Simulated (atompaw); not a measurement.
americium: one change to a PAW (atompaw) potential, before and after

- Element: americium
- Generator: atompaw 4.2.0.5
- Type: PAW
- Functional: PBE
- Relativity: scalar-relativistic
- Frozen core: [Xe] 4f14 5d10 6s2
- Valence charge: 15
- Reference configuration: 5f7 6p6 6d0 7s2 7p0
- Partial waves: 7s (bound): rc 3.00 bohr; 7s channel at 0.4 Ry: rc 3.00 bohr; 6p (bound): rc 2.30 bohr; 7p (bound, empty): rc 3.00 bohr; 6d (bound, empty): rc 2.55 bohr; 6d channel at 0.8 Ry: rc 3.00 bohr; 5f (bound): rc 3.00 bohr; 5f channel at 0.3 Ry: rc 1.50 bohr
- Local potential: bessel scheme, radius 2.25 bohr
- Core correction: smooth core density matched at 2.70 bohr
- Augmentation charge: besselshape compensation charge, radius 2.55 bohr; PAW radius 3.00 bohr; waves and projectors: custom polynom2 7 10 vanderbiltortho

Change: wave 5f channel at 0.3 Ry: rc 1.50 bohr becomes 5f channel at 9.06 Ry: rc 1.50 bohr.

Cutoffs: the cutoffs (Ry, on a coarse ladder) from which the occupation-weighted sum of valence levels, in a spherical-Bessel basis at the reference potential, stays within 10 and 1 mRy of its value at 400 Ry; they do not see the model core or the augmentation charge, which bear on the density cutoff.

Task: What does the change do?

Result: The potential gets neither clearly harder nor softer (25 Ry and 45 Ry → 25 Ry and 45 Ry); both files keep a bound ghost (s); the range in which the f phases agree narrows (upper end 1.3 → -0.1).

```csv
quantity,base,changed
"cutoff, loose",25 Ry,25 Ry
"cutoff, tight",45 Ry,45 Ry
loose cutoff by channel (10 mRy a level),"s 6 Ry, p 10 Ry, f 8 Ry","s 6 Ry, p 10 Ry, f 10 Ry"
bound ghosts,s,s
s: phases at 3.01 bohr within 0.05 rad from the reference energy up to (Ry; the scan ends near 5),4.2,4.2
p: phases at 3.01 bohr within 0.05 rad from the reference energy up to (Ry; the scan ends near 5),to the end of the scan,to the end of the scan
d: phases at 3.01 bohr within 0.05 rad from the reference energy up to (Ry; the scan ends near 5),1.1,1.1
f: phases at 3.01 bohr within 0.05 rad from the reference energy up to (Ry; the scan ends near 5),1.3,-0.1
lowest overlap eigenvalue by channel,"s 0.33, p 0.41, d 0.15, f 0.66","s 0.33, p 0.41, d 0.15, f 1.00"
```

 A true bound ghost makes a file unfit for plane-wave use even where its test errors are small: the radial tests pick states by their node count and pass the ghost by. The cutoffs see the waves, projectors and local potential, not the compensation charge or the core.

The phases are scanned on a grid, which can step over a narrow ghost, so a range of agreement may be shorter than given.

Timing: two timed runs behind this took 16 s of wall time each, on one thread (processor not recorded).
